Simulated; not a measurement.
Species: Cn I. Configuration: [Rn] 5f14 6d10 7s2 (a chosen configuration; the ground configuration is not known).

Method: scalar-relativistic Kohn-Sham, PBEsol, spin-polarised, spherical densities, finite nucleus; Fermi nuclear charge, rms radius 6.07 fm (estimated from 0.836 A^(1/3) + 0.57 fm); computed with a radial shooting solver on a logarithmic mesh with Libxc functionals.

Energy parts (hartree):
part                        energy
total                  -46898.6863
kinetic                 62046.3832
electron-nucleus      -124991.8034
Hartree                 16719.2077
exchange-correlation     -672.4738

Orbitals (lengths in bohr, moments of r in powers of bohr; r(max) is where P^2 peaks):
orbital  occ.  eigenvalue (hartree)    r(max)      <r^2>
1s          2             -7059.067  0.005273  0.0001407
2s          2             -1436.786   0.03431   0.002045
2p          6             -1079.848   0.03185   0.002131
3s          2             -384.8008   0.09937    0.01332
3p          6             -289.5810    0.1080    0.01601
3d         10             -231.6777   0.08951    0.01369
4s          2             -109.6430    0.2203    0.05951
4p          6             -78.83412    0.2468    0.07546
4d         10             -56.81106    0.2496    0.08143
4f         14             -36.35619    0.2102    0.07362
5s          2             -28.25273    0.4390     0.2295
5p          6             -17.99511    0.5033     0.3087
5d         10              -9.98457    0.5538     0.3969
5f         14              -2.66517    0.6128     0.5856
6s          2              -4.98859    0.8713     0.9572
6p          6              -2.24940     1.060      1.524
6d         10              -0.29858     1.392      3.605
7s          2              -0.34244     2.070      6.839

The highest occupied level is 6d at -8.125 eV. Summed over all electrons, <r^2> = 77.96 bohr^2, which gives a Langevin (diamagnetic) susceptibility term of -61.7 x 10^-6 cm^3/mol. The density falls to 0.001 e/bohr^3 at r = 4.28 bohr. The electron density at the nucleus is 4.048e+07 e/bohr^3 (large components only).

Cost: the run behind this needed 0.51 s of wall time on one thread (processor not recorded).
